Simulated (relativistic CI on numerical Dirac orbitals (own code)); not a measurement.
Electric-dipole transitions in Ac65+

Calculated at this level of theory: Dirac-Coulomb-Breit CI, KLI orbitals optimised for each configuration, model QED (radiative potential, 1s self-energy scaled to tabulated hydrogen-like ionisation energies), unscaled Slater integrals (own radial code, finite nucleus).

Configuration list (outside the closed core [Ne]): 3s2.3p6.3d6, 3s2.3p5.3d7, 3s2.3p4.3d8, 3s.3p6.3d7, 3p6.3d8, 3s.3p5.3d8, 3s2.3p6.3d5.4s, 3s2.3p6.3d5.4p, 3s2.3p4.3d7.4s, 3s2.3p6.3d5.4d, 3s2.3p4.3d7.4p, 3s2.3p5.3d6.4s, 3s2.3p6.3d5.4f, 3s2.3p4.3d7.4d, 3s.3p5.3d7.4s, 3s2.3p5.3d6.4p, 3s2.3p6.3d4.4s2, 3s2.3p5.3d6.4d, 3s.3p6.3d6.4s, 3p6.3d7.4s, 3s2.3p6.3d5.5s, 3p6.3d7.4p, 3p6.3d7.4d, 3s.3p6.3d5.4s2. Levels of other configurations are missing.

```tsv
λ vac (nm)	Lower	Upper	A (s⁻¹)	gf	Branching (%)
0.40532	3s2.3p6.3d6 3F_4 [1]	3s2.3p6.3d5.4p 3F°_4 [381]	1.81e+13	4.02e-01	99.1
0.40647	3s2.3p6.3d6 3F_4 [1]	3s2.3p6.3d5.4p 3G°_5 [377]	1.43e+13	3.90e-01	99.4
0.96689	3s2.3p6.3d6 3H_5 [20]	3s2.3p5.3d7 3F°_4 [165]	1.16e+13	1.46e+00	43.3
0.96714	3s2.3p6.3d6 1I_6 [21]	3s2.3p5.3d7 3G°_5 [168]	1.76e+13	2.71e+00	60.6
0.97667	3s2.3p6.3d6 1G_4 [31]	3s2.3p5.3d7 1G°_4 [189]	1.76e+13	2.26e+00	79.5
0.97780	3s2.3p5.3d7 3I°_7 [54]	3s2.3p4.3d8 3H_6 [215]	2.27e+13	4.23e+00	70.6
0.97847	3s2.3p6.3d6 3H_6 [7]	3s2.3p5.3d7 3G°_5 [135]	1.69e+13	2.68e+00	64.4
0.97884	3s2.3p6.3d6 3G_5 [8]	3s2.3p5.3d7 3G°_5 [135]	7.12e+12	1.12e+00	27.0
0.98143	3s2.3p6.3d6 5D_3 [4]	3s2.3p5.3d7 3F°_4 [132]	6.30e+12	8.19e-01	27.0
0.98168	3s2.3p6.3d6 5D_4 [5]	3s2.3p5.3d7 3F°_4 [132]	7.76e+12	1.01e+00	33.3
0.98210	3s2.3p6.3d6 1G_4 [12]	3s2.3p5.3d7 3F°_3 [148]	1.59e+13	1.61e+00	62.2
0.98931	3s2.3p6.3d6 3G_5 [8]	3s2.3p5.3d7 3F°_4 [132]	6.70e+12	8.84e-01	28.7
0.99446	3s2.3p6.3d6 1I_6 [21]	3s2.3p5.3d7 3I°_6 [160]	8.91e+12	1.72e+00	80.5
1.0851	3s2.3p5.3d7 5G°_6 [34]	3s.3p6.3d7 5F_5 [175]	1.50e+13	2.92e+00	62.7
1.8906	3s2.3p6.3d6 3P_2 [2]	3s2.3p5.3d7 3P°_1 [45]	2.77e+12	4.46e-01	61.4
1.8988	3s2.3p6.3d6 5D_4 [5]	3s2.3p5.3d7 3F°_3 [69]	2.16e+12	8.17e-01	56.0
1.9060	3s2.3p6.3d6 5D_3 [4]	3s2.3p5.3d7 5D°_2 [68]	2.16e+12	5.87e-01	54.8
1.9095	3s2.3p6.3d6 3F_4 [1]	3s2.3p5.3d7 3D°_3 [43]	4.11e+12	1.57e+00	91.0
1.9104	3s2.3p6.3d6 5D_4 [5]	3s2.3p5.3d7 3G°_3 [67]	1.72e+12	6.58e-01	54.8
1.9131	3s2.3p6.3d6 3G_5 [8]	3s2.3p5.3d7 3F°_4 [71]	3.62e+12	1.79e+00	81.2
1.9163	3s2.3p6.3d6 3H_6 [7]	3s2.3p5.3d7 3G°_5 [70]	3.53e+12	2.14e+00	79.9
1.9516	3s2.3p6.3d6 1I_6 [21]	3s2.3p5.3d7 1H°_5 [95]	3.30e+12	2.08e+00	84.6
1.9582	3s2.3p6.3d6 3H_5 [20]	3s2.3p5.3d7 3G°_4 [93]	2.59e+12	1.34e+00	73.9
1.9584	3s2.3p6.3d6 3F_4 [1]	3s2.3p5.3d7 3F°_4 [41]	3.29e+12	1.70e+00	98.0
1.9882	3s2.3p6.3d6 3P_2 [2]	3s2.3p5.3d7 3D°_3 [42]	1.06e+12	4.38e-01	91.9
1.9986	3s2.3p6.3d6 5D_3 [4]	3s2.3p5.3d7 5D°_3 [58]	2.09e+12	8.77e-01	90.0
2.0083	3s2.3p6.3d6 3H_6 [7]	3s2.3p5.3d7 3H°_6 [62]	2.06e+12	1.62e+00	95.7
2.0132	3s2.3p6.3d6 5D_4 [5]	3s2.3p5.3d7 3F°_4 [56]	1.37e+12	7.48e-01	79.2
2.0172	3s2.3p6.3d6 3P_2 [2]	3s2.3p5.3d7 3P°_2 [40]	1.84e+12	5.62e-01	96.9
2.1068	3s2.3p6.3d6 3F_4 [1]	3s2.3p5.3d7 3G°_5 [35]	5.80e+11	4.24e-01	91.3
```

Terms are leading LS components. Brackets give the number of a level in order of energy, since labels repeat. The list gives strong lines, with weight on those to low levels, without lines whose two gauges differ by over a factor of 2.5, among the lowest 400 of 9826 levels, so that lines to higher ones, which can be the strongest, are missing. Levels whose partners in the same complex of configurations lie outside the list can be far off, and so can their lines. Rates are taken at the computed energies, electric ones in the length gauge.

At this charge energies of transitions that change n are usually good to better than 1 %, and those within a shell (Δn = 0) to a few per cent.

LS names give the leading component of a level, which can be under half, so a name can repeat, a term be missing and a line seem to break the LS rules.

Time and hardware: the calculation behind this took 11 s of wall time on one thread (processor not recorded).
